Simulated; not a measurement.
Reactions of Ge2H12Si3 (`[SiH3][GeH2][SiH2][GeH2][SiH3]`).

Isolated molecules relaxed with PBE0-D4/def2-TZVP; ΔE leaves out vibrations. CBS: MP2 limit from def2 TZ/QZ plus the TZ coupled-cluster correction, frozen cores. This one scheme is used for every species. Functionals use def2-TZVPP. For Ge outer-core shells are correlated without core-valence functions, which leaves a few kJ/mol of doubt a bond. Scalar relativity is left out up to krypton. Each species was taken in one conformer, which may not be the lowest.

```tsv
reaction	B2PLYP (kJ/mol)	r2SCAN-D4 (kJ/mol)
`[SiH3][GeH2][SiH2][GeH2][SiH3]` + `C#C` → `C#[C][GeH2][SiH3]` + `[SiH3][GeH2][SiH3]`	4	16
`[SiH3][GeH2][SiH2][GeH2][SiH3]` + `OC(=S)[O][GeH3]` → `[SiH3][GeH2][SiH2][GeH2][GeH3]` + `OC(=S)O[SiH3]`	-75	-75
`[SiH3][GeH2][SiH2][GeH2][SiH3]` + `FC#CF` → `FC#[C][GeH2][SiH3]` + `F[SiH2][GeH2][SiH3]`	-282	-265
`[SiH3][GeH2][SiH2][GeH2][SiH3]` + `ClBCl` → `[SiH3][GeH2][B](Cl)Cl` + `[SiH3][GeH2][SiH3]`	29	32
`[SiH3][GeH2][SiH2][GeH2][SiH3]` + H₂S → `[SiH3][GeH2][SH]` + `[SiH3][GeH2][SiH3]`	-21	-12
```

Task: Give the CCSD(T)/CBS values in the same order. (An estimate is asked.)

Result: the program gave: 16, -78, -276, 32, -9 kJ/mol.

Largest T1 diagnostic: 0.016, for `OC(=S)O[SiH3]`.

Wall times of runs on species here: CCSD(T)/def2-TZVPP single point (14 runs), 0.3 s to 4 min each. They ran on 2 to 4 threads of various AMD EPYC, Arm Neoverse and Intel Xeon processors (where recorded), plus one NVIDIA H100 GPU for 3 of the runs. Some shared hosts and GPUs; development build.
